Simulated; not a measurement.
Basis sets compared for trans-V(MeOH)2(acac)2 (C12H22O6V). The state is a quartet with charge 0. Geometry PBE-D4/def2-SVP. The program on 2 threads of AMD EPYC 7R13 on a shared host and a share (18 GiB) of an NVIDIA H100 80GB HBM3; times are rough, and most runs start from earlier orbitals.

```xyz
41

C    -0.207    3.063   -0.502
C    -1.046   -2.490    1.460
C     2.836   -1.062   -1.014
C     4.259   -1.412   -0.637
C     2.406   -1.218   -2.354
C     1.114   -0.911   -2.840
C     0.787   -1.141   -4.300
C    -2.564    0.713    0.837
C    -4.043    0.820    0.530
C    -2.085    1.065    2.123
C    -0.729    0.983    2.528
C    -0.332    1.410    3.925
O     0.519    1.916   -0.949
O    -0.055   -2.095    0.510
O     2.095   -0.636   -0.048
O     0.152   -0.428   -2.127
O    -1.824    0.293   -0.131
O     0.231    0.559    1.781
V     0.158   -0.046   -0.132
H     0.262    1.684   -1.868
H     0.112    3.969   -1.060
H     0.034    3.199    0.569
H    -1.304    2.923   -0.604
H     0.846   -2.192    0.885
H    -0.934   -3.565    1.718
H    -2.028   -2.339    0.977
H    -1.008   -1.874    2.383
H     4.837   -1.839   -1.479
H     4.779   -0.503   -0.268
H     4.256   -2.133    0.207
H     3.138   -1.608   -3.076
H     1.655   -1.497   -4.886
H     0.402   -0.204   -4.753
H    -0.033   -1.885   -4.383
H    -4.633    1.203    1.384
H    -4.199    1.483   -0.348
H    -4.437   -0.177    0.236
H    -2.816    1.427    2.859
H    -1.191    1.750    4.532
H     0.417    2.229    3.866
H     0.173    0.569    4.446
```

Single mean-field runs in def2-TZVP are fitted with def2-universal-jkfit. Another isomer (quartet) lies 0.11 eV lower at PBE-D4/def2-SVP; other spin states weren't run for this one.

Binding counts from free atoms (C triplet, O triplet, V quartet, H doublet) in the same basis, without a counterpoise term.

```
           level  functions  energy (Eh)  HOMO (eV)  LUMO (eV)  binding per atom (eV)  wall time
 PBE-D4/def2-SVP        393   -1863.9622      -2.24      -1.80                      –        8 s
PBE0-D4/def2-SVP        393   -1864.0303      -3.79      -0.87                   4.51      6.5 s
```

Q: Estimate the rows for PBE-D4/def2-TZVP (with forces), PBE0-D4/def2-TZVP.

A: 
| level | functions | energy (Eh) | HOMO (eV) | LUMO (eV) | binding per atom (eV) | wall time |
| --- | --- | --- | --- | --- | --- | --- |
| PBE-D4/def2-TZVP (with forces) | 735 | -1865.1150 | -2.43 | -2.03 | – | 8.1 s |
| PBE0-D4/def2-TZVP | 735 | -1865.1677 | -3.92 | -1.05 | – | 7.5 s |
